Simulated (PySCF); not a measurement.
Excitation energy of Rn by level of theory

Rn [Rn] (1S) → Rn [Xe] 4f14 5d10 6s1 6p6 6d1 (3D), as a difference of total energies. All numbers are calculated (PySCF 2.14, a scalar-relativistic core potential, in aug-cc-pV5Z-PP with ECP60MDF). Correlated levels: valence: 5s2 5p6 5d10 frozen. The calculations carry no spin-orbit coupling.

```tsv
method	excitation energy (eV)
UHF	26.649
LDA	24.540
PBE	24.197
PBE0	25.008
r2SCAN	24.839
MP2 (valence)	24.873
SCS-MP2 (valence)	24.594
```

Problem. How much does correlation contribute at MP2 (valence)?

Solution. 24.873 − (26.649) = -1.776 eV, measured against UHF.

The upper state lies above the first ionisation limit, where it may autoionise and the basis confines it.

The promoted electron is Rydberg-like, and one or two diffuse shells describe it only roughly, which tends to raise the upper state.
